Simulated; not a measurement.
The first iterations of a band of FH + FH3OSi (8 atoms, charge 0, multiplicity 1).

Theory: RKS PBE0-D4/def2-SVP.

```json
{"movable images": "7", "climbing image": "yes", "spring": "5.0 eV/Å²", "optimiser": "quadratic models (default)", "start path": "through a guess of the saddle point", "force threshold": "0.05 eV/Å", "iteration limit": "60", "end points": "relaxed"}
```

Image 0:

```xyz
8
Properties=species:S:1:pos:R:3
Si -0.268 -0.225 -0.007
H -0.583 -0.661 1.374
O 1.380 -0.001 -0.222
H 1.949 -0.770 -0.105
H -0.918 1.024 -0.447
F -0.723 -1.436 -0.983
F 1.173 1.949 1.429
H 1.567 1.368 0.808
```

Image 8:

```xyz
8
Properties=species:S:1:pos:R:3
Si -0.231 0.415 -0.635
H 1.777 -0.307 2.584
O 1.295 -0.142 -0.771
H 1.679 -0.625 -0.032
H -0.552 1.245 -1.802
F -1.286 -0.792 -0.499
F -0.392 1.266 0.728
H 1.288 0.189 2.274
```

| iteration | highest image above the first end (eV) | largest band force component (eV/Å) |
| --- | --- | --- |
| 1 | 4.097 | 40.833 |
| 2 | 1.803 | 4.055 |
| 3 | 1.284 | 2.165 |
| 4 | 0.964 | 2.794 |
| 5 | 0.937 | 1.808 |

Does the band converge within its limit, and where does its top end?

The forces met the threshold. It ended after 16 iterations with the highest image 1.220 eV above the first end. Neighbouring images differ by up to 1.5 eV, so the band resolves the path poorly. A vibrational analysis at the climbing image gives one clearly imaginary mode, 997i cm⁻¹: a first-order saddle point. The orbitals stay closed-shell, which can raise the energy where a bond breaks towards radicals; this wasn't checked here.

Run time: 4 min on 1 thread of Arm Neoverse V2, with other jobs on the host, peak memory 0.15 GiB.
